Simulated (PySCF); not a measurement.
Molfile (atoms numbered from 1):
```
C8H20BN
     RDKit          3D

 30 30  0  0  0  0  0  0  0  0999 V2000
    4.7693   -0.2998   -0.7992 C   0  0  0  0  0  0  0  0  0  0  0  0
    3.3945   -0.6829   -0.2760 C   0  0  0  0  0  0  0  0  0  0  0  0
    2.2644    0.1168   -0.9083 C   0  0  0  0  0  0  0  0  0  0  0  0
    0.8821   -0.2685   -0.3939 C   0  0  1  0  0  0  0  0  0  0  0  0
    0.6206   -0.0090    1.1001 C   0  0  0  0  0  0  0  0  0  0  0  0
   -0.9648    0.3640    1.2471 B   0  0  0  0  0  0  0  0  0  0  0  0
   -1.4740    0.2709   -0.3443 N   0  0  0  0  0  0  0  0  0  0  0  0
   -2.0146   -1.0688   -0.6232 C   0  0  0  0  0  0  0  0  0  0  0  0
   -2.4917    1.2788   -0.6591 C   0  0  0  0  0  0  0  0  0  0  0  0
   -0.2220    0.4986   -1.1066 C   0  0  0  0  0  0  0  0  0  0  0  0
    4.9859    0.7640   -0.6094 H   0  0  0  0  0  0  0  0  0  0  0  0
    4.8445   -0.4602   -1.8872 H   0  0  0  0  0  0  0  0  0  0  0  0
    5.5647   -0.8898   -0.3211 H   0  0  0  0  0  0  0  0  0  0  0  0
    3.2155   -1.7589   -0.4509 H   0  0  0  0  0  0  0  0  0  0  0  0
    3.3610   -0.5483    0.8179 H   0  0  0  0  0  0  0  0  0  0  0  0
    2.3051   -0.0077   -2.0069 H   0  0  0  0  0  0  0  0  0  0  0  0
    2.4290    1.1938   -0.7165 H   0  0  0  0  0  0  0  0  0  0  0  0
    0.7454   -1.3443   -0.6100 H   0  0  0  0  0  0  0  0  0  0  0  0
    0.9372   -0.8688    1.7107 H   0  0  0  0  0  0  0  0  0  0  0  0
    1.2425    0.8442    1.4235 H   0  0  0  0  0  0  0  0  0  0  0  0
   -1.6725   -0.4185    1.8725 H   0  0  0  0  0  0  0  0  0  0  0  0
   -1.1759    1.5263    1.5793 H   0  0  0  0  0  0  0  0  0  0  0  0
   -2.9310   -1.2104   -0.0382 H   0  0  0  0  0  0  0  0  0  0  0  0
   -1.2928   -1.8322   -0.3140 H   0  0  0  0  0  0  0  0  0  0  0  0
   -2.2350   -1.1800   -1.6981 H   0  0  0  0  0  0  0  0  0  0  0  0
   -3.3626    1.1228   -0.0093 H   0  0  0  0  0  0  0  0  0  0  0  0
   -2.8020    1.2045   -1.7146 H   0  0  0  0  0  0  0  0  0  0  0  0
   -2.0842    2.2763   -0.4581 H   0  0  0  0  0  0  0  0  0  0  0  0
   -0.0087    1.5779   -1.0537 H   0  0  0  0  0  0  0  0  0  0  0  0
   -0.3614    0.2267   -2.1679 H   0  0  0  0  0  0  0  0  0  0  0  0
  1  2  1  0
  2  3  1  0
  3  4  1  0
  4  5  1  0
  5  6  1  0
  6  7  1  0
  7  8  1  0
  7  9  1  0
  7 10  1  0
 10  4  1  0
  1 11  1  0
  1 12  1  0
  1 13  1  0
  2 14  1  0
  2 15  1  0
  3 16  1  0
  3 17  1  0
  4 18  1  1
  5 19  1  0
  5 20  1  0
  6 21  1  0
  6 22  1  0
  8 23  1  0
  8 24  1  0
  8 25  1  0
  9 26  1  0
  9 27  1  0
  9 28  1  0
 10 29  1  0
 10 30  1  0
M  CHG  2   6  -1   7   1
M  END
```

Geometry: PBE0-D3(BJ)/def2-SVP; GIAO absolute shieldings from PySCF 2.14, gas phase, non-relativistic, averaged over equivalent atoms.

At HF/pcSseg-1 (270 basis functions, 31 s wall time on 1 thread of an Arm Neoverse V2, shared host):
```tsv
atoms	σ (ppm)
C10	126.3
C9	142.2
C8	144.4
C3	154.7
C4	156.7
C2	169.1
C1	174.3
C5	174.8
B6	116.3
N7	222.5
H26/H27/H28	29.37
H23/H24/H25	29.49
H21	29.51
H22	29.57
H29	29.73
H30	29.80
H15	30.19
H18	30.43
H11/H12/H13	30.67
H16	30.76
H14	30.79
H19	30.92
H17	31.14
H20	31.51
```

Question: Estimate the result of repeating the calculation with PBE0/pcSseg-1.

Answer: 
```csv
atoms,σ at PBE0/pcSseg-1,change
C10,111.8,-14.5
C9,130.7,-11.5
C8,133.1,-11.3
C3,144.0,-10.7
C4,143.1,-13.6
C2,159.7,-9.4
C1,167.6,-6.7
C5,164.7,-10.1
B6,105.8,-10.5
N7,196.5,-26.0
H26/H27/H28,28.80,-0.57
H23/H24/H25,28.93,-0.56
H21,28.75,-0.76
H22,28.78,-0.79
H29,28.99,-0.74
H30,29.12,-0.68
H15,29.61,-0.58
H18,29.49,-0.94
H11/H12/H13,30.28,-0.39
H16,30.01,-0.75
H14,30.24,-0.55
H19,30.21,-0.71
H17,30.55,-0.59
H20,30.81,-0.70
```

The largest change is at N7 (donor nitrogen of a Lewis adduct). Cost: 270 basis functions, 70 s wall time on 1 thread of an Arm Neoverse V2, shared host. The order of the carbon signals changes between the two levels.

A carbon bonded to boron is broadened by the quadrupolar boron nucleus and is often missing from a measured spectrum.
